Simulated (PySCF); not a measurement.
**Finite-field polarisability of F⁺ (fluorine, charge +1)**

[He] 2s2 2p4, high-spin 3P determinant. Calculation: PySCF 2.14, in ANO-RCC-VTZP (4s3p2d1f, 30 functions); the spin-free X2C one-electron Hamiltonian (Gaussian nucleus). Frozen: 1s2. Energy changes in a uniform field (μhartree):

| axis | F (au) | HF | MP2 | CCSD | CCSD(T) |
| --- | --- | --- | --- | --- | --- |
| x | 0.011 | -101.138 | -102.128 | -101.992 | -102.097 |
| x | 0.022 | -404.568 | -408.531 | -407.988 | -408.405 |
| y | 0.012 | -102.282 | -105.498 | -106.165 | -106.393 |
| y | 0.024 | -409.198 | -422.070 | -424.739 | -425.653 |

By symmetry the remaining axis equals x.

(1) Derive α along x at CCSD(T) from the two fields.

(2) And the mean polarisability at each level?

The basis has no added diffuse functions, which lowers α.

Results:

(1) With ΔE = −αF²/2 − γF⁴/24, α = −(16 ΔE(F) − ΔE(2F))/(6F²) = 1.688 bohr³.

(2) The components xx, yy, zz at CCSD(T) are 1.688, 1.478, 1.688, the third axis being equal by symmetry to one of the two computed. Means: HF 1.588, MP2 1.614, CCSD 1.615, CCSD(T) 1.618 bohr³.
